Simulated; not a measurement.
Fm1.5+, 98.5 electrons, occupied as [Hg] 5f(up 6, down 6) 7s2 6p(up 2.5, down 2) (fractional occupations, a model configuration).

Calculated with a radial shooting solver on a logarithmic mesh with Libxc functionals: scalar-relativistic Kohn-Sham, PBE, spin-polarised, spherical densities, point nucleus.

Energy parts (eV):
| part | energy |
|---|---|
| total | -945101.72 |
| kinetic | 1161604.81 |
| electron-nucleus | -2437450.69 |
| Hartree | 345719.19 |
| exchange-correlation | -14975.02 |

Orbitals (lengths in bohr, moments of r in powers of bohr):
orbital	occ.	eigenvalue (eV)	<1/r>
1s up	1	-143011.9	145.0
1s down	1	-143011.8	145.0
2s up	1	-27646.30	34.17
2s down	1	-27646.28	34.17
2p up	3	-22161.19	26.91
2p down	3	-22161.17	26.91
3s up	1	-7171.807	12.46
3s down	1	-7171.795	12.46
3p up	3	-5680.073	10.45
3p down	3	-5680.061	10.45
3d up	5	-4563.151	9.593
3d down	5	-4563.138	9.593
4s up	1	-1924.273	5.454
4s down	1	-1924.251	5.454
4p up	3	-1439.555	4.666
4p down	3	-1439.532	4.666
4d up	5	-1013.978	4.208
4d down	5	-1013.954	4.208
4f up	7	-583.5465	3.869
4f down	7	-583.5235	3.869
5s up	1	-454.5141	2.522
5s down	1	-454.4683	2.522
5p up	3	-299.4336	2.135
5p down	3	-299.3951	2.135
5d up	5	-153.9336	1.792
5d down	5	-153.8755	1.792
5f up	6	-22.2203	1.231
5f down	6	-22.0291	1.234
6s up	1	-77.4843	1.070
6s down	1	-77.1612	1.071
6p up	2.5	-41.4198	0.8254
6p down	2	-41.0445	0.8251
7s up	1	-15.0145	0.4003
7s down	1	-14.9302	0.3984

The highest occupied level is 7s down at -14.930 eV. The density falls to 0.001 e/bohr^3 at r = 4.53 bohr. Spin moment in Bohr magnetons: 0.5.

Timing: the calculation behind this took 0.35 s on one thread (processor not recorded).
